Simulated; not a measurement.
Starting geometry of a relaxation: Al(Me)H, ligands placed rigidly round Al1: linear.

```xyz
6

Al    -0.0037     0.0034    -1.2811
C     -0.0037     0.0034     0.7272
H     -0.6058    -0.8156     1.1397
H     -0.3954     0.9324     1.1629
H      1.0123    -0.1270     1.1231
H     -0.0037     0.0034    -2.8717
```
Charge 0, spin multiplicity 2.

Calculation: PBE/def2-TZVP, unrestricted.

After 22 energy evaluations the energy has fallen by 24.2 kcal/mol and the intended bonds are there, in a shape that is bent, 117°. The end point (Cs): minimum.

Final geometry:
```xyz
6

Al    -0.2713    -0.5731    -1.2648
C     -0.0499    -0.0668     0.6353
H     -0.4516    -0.7973     1.3493
H     -0.5454     0.9030     0.8128
H      1.0232     0.0758     0.8493
H      0.2950     0.4585    -2.3818
```

At the end point <S²> = 0.75. Bonds are judged by distance (1.2 times the sum of covalent radii, 1.32 for bridging hydrogen, 1.5 where pieces are held stiffly; atoms across a flat four-ring of two O, N, S or halogen bridges, and doubly bridged s-block atoms, are not joined).
